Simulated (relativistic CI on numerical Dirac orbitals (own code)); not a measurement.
Line list: Forbidden lines, Cn³⁷⁺

Computed by Dirac-Coulomb-Breit CI, KLI orbitals optimised for each configuration, a model potential for QED, unscaled Slater integrals (own radial code, finite nucleus).

CI space (outside the closed core [Kr] 4d10): 4f14.5s2.5p6.5d7, 4f14.5s2.5p6.5d6.5f, 4f14.5s2.5p5.5d8, 4f14.5s2.5p6.5d6.5g, 4f14.5s2.5p6.5d6.6s, 4f14.5s2.5p5.5d7.5f, 4f14.5s.5p6.5d8, 4f14.5s2.5p6.5d5.5f.6s, 4f14.5s2.5p6.5d6.6p, 4f14.5s2.5p5.5d7.5g, 4f14.5s.5p6.5d7.5f, 4f14.5s2.5p6.5d5.6s.6p, 4f14.5s2.5p6.5d6.6d, 4f14.5s2.5p5.5d7.6s, 4f14.5s2.5p6.5d6.7s, 4f13.5s2.5p6.5d8, 4f14.5s2.5p6.5d5.6s2, 4f14.5s2.5p6.5d4.5f.6s2, 4f14.5s2.5p6.5d4.5g.6s2, 4f14.5s2.5p5.5d5.5f.6s2, 4f14.5p6.5d9, 4f14.5p5.5d10, 4f14.5p5.5d9.5f, 4f14.5p6.5d8.6s, 4f14.5p5.5d9.6s, 4f14.5p5.5d8.5f.6s. Double excitations out of closed p, d and f shells are left out; levels of such configurations are missing from the list, as are those of other unlisted configurations, and high levels can miss mixing partners. These lack a partner that the ground configuration has and come out too high: 4f14.5s2.5p5.5d7.5g, 4f13.5s2.5p6.5d8.

| λ vac (Å) | Lower | Upper | Type | A (s⁻¹) | log gf |
| --- | --- | --- | --- | --- | --- |
| 47.015 | 4f14.5s2.5p6.5d7 4F_9/2 [1] | 4f14.5s2.5p6.5d6.6s 2F_7/2 [152] | E2 | 1.32e+08 | -3.46 |
| 47.488 | 4f14.5s2.5p6.5d7 4F_9/2 [1] | 4f14.5s2.5p6.5d6.6s 4F_9/2 [142] | E2 | 7.33e+07 | -3.61 |
| 47.781 | 4f14.5s2.5p6.5d7 2P_3/2 [2] | 4f14.5s2.5p6.5d6.6s 2F_7/2 [152] | E2 | 2.93e+07 | -4.10 |
| 48.355 | 4f14.5s2.5p6.5d7 2D_5/2 [3] | 4f14.5s2.5p6.5d6.6s 2F_7/2 [152] | E2 | 6.57e+07 | -3.73 |
| 48.855 | 4f14.5s2.5p6.5d7 2D_5/2 [3] | 4f14.5s2.5p6.5d6.6s 4F_9/2 [142] | E2 | 6.28e+06 | -4.65 |
| 57.191 | 4f14.5s2.5p6.5d7 4F_9/2 [1] | 4f14.5s2.5p6.5d6.5f 4H°_13/2 [38] | M2 | 8.51e+04 | -6.23 |
| 58.268 | 4f14.5s2.5p6.5d7 2H_11/2 [9] | 4f14.5s2.5p6.5d6.5f 2K°_15/2 [116] | M2 | 6.55e+04 | -6.27 |
| 258.01 | 4f14.5s2.5p6.5d7 4P_5/2 [7] | 4f14.5s2.5p6.5d7 2D_5/2 [18] | M1 | 2.63e+05 | -4.80 |
| 274.34 | 4f14.5s2.5p6.5d7 2D_5/2 [3] | 4f14.5s2.5p6.5d7 2D_3/2 [12] | M1 | 1.83e+05 | -5.08 |
| 284.43 | 4f14.5s2.5p6.5d7 4F_7/2 [4] | 4f14.5s2.5p6.5d7 2G_7/2 [17] | M1 | 1.90e+05 | -4.73 |
| 285.48 | 4f14.5s2.5p6.5d7 2F_5/2 [11] | 4f14.5s2.5p6.5d7 2D_5/2 [18] | M1 | 2.36e+05 | -4.76 |
| 292.67 | 4f14.5s2.5p6.5d7 4F_5/2 [13] | 4f14.5s2.5p6.5d7 2D_3/2 [19] | M1 | 1.02e+06 | -4.28 |
| 300.13 | 4f14.5s2.5p6.5d7 4F_9/2 [5] | 4f14.5s2.5p6.5d7 2G_7/2 [17] | M1 | 2.62e+05 | -4.55 |
| 301.39 | 4f14.5s2.5p6.5d7 4P_3/2 [14] | 4f14.5s2.5p6.5d7 2D_3/2 [19] | M1 | 5.28e+05 | -4.54 |
| 305.78 | 4f14.5s2.5p6.5d7 4F_9/2 [5] | 4f14.5s2.5p6.5d7 2H_9/2 [15] | M1 | 3.74e+05 | -4.28 |
| 312.23 | 4f14.5s2.5p6.5d7 4F_7/2 [4] | 4f14.5s2.5p6.5d7 4F_5/2 [13] | M1 | 1.02e+06 | -4.05 |
| 314.75 | 4f14.5s2.5p6.5d7 4F_9/2 [1] | 4f14.5s2.5p6.5d7 4F_9/2 [5] | M1 | 3.86e+05 | -4.24 |
| 322.30 | 4f14.5s2.5p6.5d7 2P_1/2 [8] | 4f14.5s2.5p6.5d7 4P_1/2 [16] | M1 | 5.96e+05 | -4.73 |
| 323.75 | 4f14.5s2.5p6.5d7 2D_5/2 [3] | 4f14.5s2.5p6.5d7 2F_5/2 [11] | M1 | 1.30e+05 | -4.91 |
| 328.89 | 4f14.5s2.5p6.5d7 2H_11/2 [9] | 4f14.5s2.5p6.5d7 2H_9/2 [15] | M1 | 2.27e+05 | -4.43 |
| 329.92 | 4f14.5s2.5p6.5d7 4P_3/2 [6] | 4f14.5s2.5p6.5d7 4P_3/2 [14] | M1 | 5.10e+05 | -4.48 |
| 331.69 | 4f14.5s2.5p6.5d7 2P_3/2 [2] | 4f14.5s2.5p6.5d7 2P_1/2 [8] | M1 | 4.58e+05 | -4.82 |
| 334.09 | 4f14.5s2.5p6.5d7 4F_9/2 [1] | 4f14.5s2.5p6.5d7 4F_7/2 [4] | M1 | 6.22e+05 | -4.08 |
| 334.51 | 4f14.5s2.5p6.5d7 4P_5/2 [7] | 4f14.5s2.5p6.5d7 4P_3/2 [14] | M1 | 4.94e+05 | -4.48 |
| 337.37 | 4f14.5s2.5p6.5d7 2P_3/2 [2] | 4f14.5s2.5p6.5d7 4P_5/2 [7] | M1 | 1.80e+05 | -4.73 |
| 341.03 | 4f14.5s2.5p6.5d7 4P_3/2 [6] | 4f14.5s2.5p6.5d7 4F_5/2 [13] | M1 | 1.28e+05 | -4.87 |
| 342.17 | 4f14.5s2.5p6.5d7 2P_3/2 [2] | 4f14.5s2.5p6.5d7 4P_3/2 [6] | M1 | 3.05e+05 | -4.67 |
| 346.31 | 4f14.5s2.5p6.5d6.5f 4I°_15/2 [40] | 4f14.5s2.5p6.5d6.5f 2K°_15/2 [111] | M1 | 3.27e+05 | -4.03 |
| 368.20 | 4f14.5s2.5p6.5d7 2D_5/2 [3] | 4f14.5s2.5p6.5d7 4P_5/2 [7] | M1 | 1.79e+05 | -4.66 |
| 373.92 | 4f14.5s2.5p6.5d7 2D_5/2 [3] | 4f14.5s2.5p6.5d7 4P_3/2 [6] | M1 | 3.14e+05 | -4.58 |

Terms are leading LS components. Brackets give the number of a level in order of energy, since labels repeat. The list gives strong lines, with weight on those to low levels, among the lowest 400 of 10067 levels, so that lines to higher ones, which can be the strongest, are missing. Levels whose partners in the same complex of configurations lie outside the list can be far off, and so can their lines. Rates are taken at the computed energies, electric ones in the length gauge.

At this charge energies of transitions that change n are usually good to better than 1 %, and those within a shell (Δn = 0) to a few per cent. Terms inside the open d or f shell come out 10 to 20 % too wide with unscaled integrals.

LS names give the leading component of a level, which can be under half, so a name can repeat, a term be missing and a line seem to break the LS rules.

The calculation behind this took 13 s (wall time) on one thread of AMD EPYC 7R43 (Zen 3). The host was shared with other jobs.
